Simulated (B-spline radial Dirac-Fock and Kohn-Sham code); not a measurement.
## X-ray form factors of plutonium in several charge states

Calculated with a B-spline atomic structure program, using Dirac-Fock orbitals of the configuration average with a finite nucleus.

Configurations: Pu⁸⁵⁺ [He] 2s2 2p5; Pu⁸⁹⁺ [He] 2s2 2p1; Pu⁹⁰⁺ [He] 2s2; Pu⁹¹⁺ [He] 2s1; Pu⁹²⁺ 1s2. The first column is f₀ of Pu⁸⁵⁺, the others are differences from it.

```
s (Å⁻¹)  Pu⁸⁵⁺  Δ Pu⁸⁹⁺  Δ Pu⁹⁰⁺  Δ Pu⁹¹⁺  Δ Pu⁹²⁺
      0  9.000   -4.000   -5.000   -6.000   -7.000
    0.1  8.998   -3.999   -4.999   -5.999   -6.998
    0.2  8.993   -3.996   -4.995   -5.994   -6.993
    0.3  8.985   -3.992   -4.990   -5.987   -6.985
    0.4  8.973   -3.985   -4.982   -5.978   -6.974
    0.5  8.958   -3.977   -4.971   -5.965   -6.959
    0.7  8.918   -3.955   -4.944   -5.932   -6.920
    0.9  8.865   -3.925   -4.907   -5.887   -6.868
    1.1  8.799   -3.889   -4.863   -5.833   -6.804
    1.4  8.678   -3.822   -4.780   -5.732   -6.685
```
